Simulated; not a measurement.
## Redistribution: B(CH3)(NH2)2 + BH(CH3)(NH2) → B(NH2)3 + BH(CH3)2

Species: B(CH3)(NH2)2, singlet; BH(CH3)(NH2), singlet; B(NH2)3, singlet; BH(CH3)2, singlet. The partners trade CH3 for NH2; both sit on B, so the bond types are kept.

Shapes, held fixed at every level: PBE0-D4/def2-TZVP. Programs: an electronic-structure code. Electronic energies: no zero-point or thermal term.

```csv
level,kind,ΔE (kJ/mol),less CCSD(T)/CBS estimate,core time (sum over the molecules)
HF/def2-SVP,Hartree–Fock,+63.8,-5.4,–
B3LYP-D4/def2-TZVPP,global hybrid,+70.8,+1.6,35 s
BHLYP-D4/def2-TZVPP,global hybrid,+66.3,-2.9,26 s
r2SCAN0-D4/def2-TZVPP,global hybrid,+67.4,-1.8,37 s
CCSD(T)/def2-SVP,coupled cluster or CI,+84.6,+15.4,29 s
CCSD(T)/def2-TZVPP,coupled cluster or CI,+72.3,+3.1,5.2 min
CCSD/def2-TZVPP,coupled cluster or CI,+69.6,+0.4,–
CCSD(T)/CBS estimate,coupled cluster or CI,+69.2,0.0,7.8 min
```

The highest level, CCSD(T)/CBS estimate, gives ΔE = +69.2 kJ/mol; the levels span +63.8 to +84.6. The column of differences is taken from that level and isn't an error. No measured value is set beside it here. The CBS estimate extrapolates MP2 from def2-TZVPP and def2-QZVPP and adds CCSD(T) − MP2 in the triple-zeta set, cores frozen. Core time is wall time times threads, on shared x86 and Arm servers, and rough.

Cost: 23 of the runs behind this (inputs of 9 to 11 atoms) took 1.4 s to 2.3 min of wall time each (median 4.4 s), on 2 threads of AMD EPYC 7R13 (where recorded), plus one NVIDIA H100 GPU for 2 of the runs. Some hosts and some GPUs were shared, and the program was a development build.
